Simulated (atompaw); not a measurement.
## Ni (Z = 28): PAW (atompaw) pseudisation with LDA (PW92), scalar-relativistic reference atom.

- Element: nickel (Ni)
- Generator: atompaw 4.2.0.5
- Type: PAW
- Functional: LDA (PW92)
- Relativity: scalar-relativistic
- Frozen core: [Ne]
- Valence charge: 18
- Reference configuration: 3s2 3p6 3d8 4s1 4p1
- Partial waves: 3s (bound): rc 1.15 bohr; 4s (bound): rc 1.20 bohr; 3p (bound): rc 1.20 bohr; 4p (bound): rc 1.20 bohr; 3d (bound): rc 0.95 bohr; 3d channel at 0.4 Ry: rc 1.20 bohr
- Local potential: troulliermartins scheme with l = 3 at 0 Ry, radius 1.00 bohr
- Core correction: smooth core density matched at 1.00 bohr
- Augmentation charge: gaussian compensation charge, radius 1.05 bohr; PAW radius 1.20 bohr; waves and projectors: custom rrkj gramschmidtortho

All-electron outer shells of the reference configuration (LDA (PW92), scalar-relativistic, ld1.x):

| shell | level (eV) | outermost node (bohr) | outermost maximum (bohr) |
| --- | --- | --- | --- |
| 2s | -981.70 | 0.07 | 0.21 |
| 2p | -846.03 | – | 0.16 |
| 3s | -112.46 | 0.30 | 0.64 |
| 3p | -73.23 | 0.27 | 0.65 |
| 3d | -11.05 | – | 0.63 |
| 4s | -7.10 | 0.92 | 2.18 |
| 4p | -2.26 | 1.00 | 2.98 |

(1) Does the generator finish with these settings?

## Answers

(1) No. atompaw 4.2.0.5 stopped with "atompaw: The overlap operator has at least one negative eigenvalue!": the overlap operator built from these waves and projectors is not positive definite.

The atompaw run behind this lasted 5.9 s of wall time on one thread (processor not recorded).
